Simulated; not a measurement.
CH₇N₂Sc (`[CH3][Sc]([NH2])[NH2]`). Charge 0, multiplicity 1.

```xyz
11

C    -1.237    0.344   -1.443
Sc    0.176   -0.050    0.205
N     1.732    1.154    0.472
N    -0.120   -1.605    1.404
H    -1.752   -0.562   -1.788
H    -0.748    0.787   -2.321
H    -2.024    1.050   -1.141
H     2.446    1.083    1.187
H     1.960    1.961   -0.097
H    -0.881   -2.270    1.331
H     0.449   -1.891    2.191
```

What are the harmonic wavenumbers in cm⁻¹ at PBE0-D4/def2-TZVP (finite differences of forces, unscaled)? (Best estimate.)

The program gave: 12, 76, 118, 131, 281, 284, 352, 404, 425, 461, 502, 504, 515, 635, 680, 1151, 1423, 1426, 1541, 1547, 2993, 3067, 3077, 3534, 3535, 3623, 3623.

Wall-clock times of runs on this molecule (11 atoms): PBE0-D4/def2-TZVP relaxation, 21 s; PBE0-D4/def2-TZVP vibrational analysis, 2 min. They ran on 4 threads of Arm Neoverse V2. The hosts were shared, and the program was a development build.
